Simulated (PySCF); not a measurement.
Identify the unknown among the candidates.

All candidates are C5H4FN3.

| technique | computed result |
| --- | --- |
| Dipole | 3.67 D [CAM-B3LYP/def2-SVPD] |
| UV, strongest line | among the 8 lowest singlet transitions: S5 at 5.06 eV (245 nm, f = 0.262) [TDDFT CAM-B3LYP/def2-SVPD] |
| 13C NMR | chemical shifts (computed TMS as zero) by class: 165.3 (1 C), 148.3 (1 C), 143.2 (1 C), 137.7 (1 C), 130.9 (1 C) ppm [GIAO PBE0/pcSseg-1] |
| UV, first state | lowest singlet excitation: 3.58 eV (346 nm, f = 0.000) [TDDFT CAM-B3LYP/def2-SVPD] |
| Rotational structure | rotational constants A, B, C: 2.609, 1.680, 1.022 GHz [GFN2-xTB] |
| Triplet | lowest triplet excitation (Tamm–Dancoff): 2.85 eV [TDA CAM-B3LYP/def2-SVPD] |

The electronic properties come from PySCF, for the isolated species, density fitting. Levels stand in brackets. Geometry: GFN2-xTB, one conformer, isolated molecule. NMR classes are plain means over equivalent atoms (diastereotopic ones count apart unless rotation or inversion swaps them), as if these changed places fast.

Question: Which candidate is it?
A. `C=Cc1nnncc1F`
B. `C=Cc1ncnnc1F`
C. `C=Cc1ncnc(F)n1`

Answer: A. It is `C=Cc1nnncc1F`. Numbering: `[CH2:1]=[CH:2][c:3]1[n:4][n:5][n:6][cH:7][c:8]1[F:9]`. Its formula, C5H4FN3, gives 5 degrees of unsaturation: 1 ring and 4 π bonds in the structure found (Kekulé form). 5 carbons fall into 5 classes; from least to most shielded: aromatic C–F carbon [C8] (165.3 ppm), substituted aromatic carbon [C3] (148.3 ppm), aromatic CH next to a ring nitrogen [C7] (143.2 ppm), terminal =CH2 carbon [C1] (137.7 ppm), alkene CH carbon [C2] (130.9 ppm). S1 is mainly HOMO→LUMO (weight 0.93); the largest Löwdin shares of the orbital it empties are 0.48 on a pyridine-type nitrogen, 0.20 on a pyridine-type nitrogen, 0.18 on a pyridine-type nitrogen and 0.05 on the substituted aromatic carbon, of the orbital it fills 0.17 on the substituted aromatic carbon, 0.17 on the terminal =CH2 carbon, 0.14 on a pyridine-type nitrogen and 0.12 on the aromatic CH next to a ring nitrogen. The optimised geometry has point group Cs and is an asymmetric top.

The others, at the same levels:
- `C=Cc1ncnnc1F` fails: its computed 13C shifts are 173.8 (1 C), 161.6 (1 C), 147.0 (1 C), 139.9 (1 C), 133.4 (1 C) ppm and rotational constant A is 2.731 GHz (against 2.609 GHz).
- `C=Cc1ncnc(F)n1` fails: its computed 13C shifts are 180.0 (1 C), 179.7 (1 C), 176.3 (1 C), 143.2 (1 C), 142.7 (1 C) ppm and rotational constant A is 3.155 GHz (against 2.609 GHz).

Each candidate is one conformer, not necessarily the lowest. The conformers computed, where there is a choice (atom-mapped SMILES and torsion angles):
- `[CH2:1]=[CH:2][c:3]1[n:4][n:5][n:6][cH:7][c:8]1[F:9]`: C1–C2–C3–N4 0°
- `[CH2:1]=[CH:2][c:3]1[n:4][cH:5][n:6][n:7][c:8]1[F:9]`: C1–C2–C3–N4 0°
- `[CH2:1]=[CH:2][c:3]1[n:4][cH:5][n:6][c:7]([F:8])[n:9]1`: C1–C2–C3–N4 180°

Cost: 6 timed runs behind this (inputs of 13 atoms) needed 17 s to 1.8 min of wall time each (median 44 s), on one thread of Arm Neoverse V1 or Arm Neoverse V2 (where recorded). For example: PBE0/pcSseg-1 NMR shielding (3 runs), 17 to 63 s each; TDDFT B3LYP/def2-SVPD, 44 s; TDDFT CAM-B3LYP/def2-SVPD, 44 s. Each time covers all that its run computed. Some hosts were shared, so the times are rough.
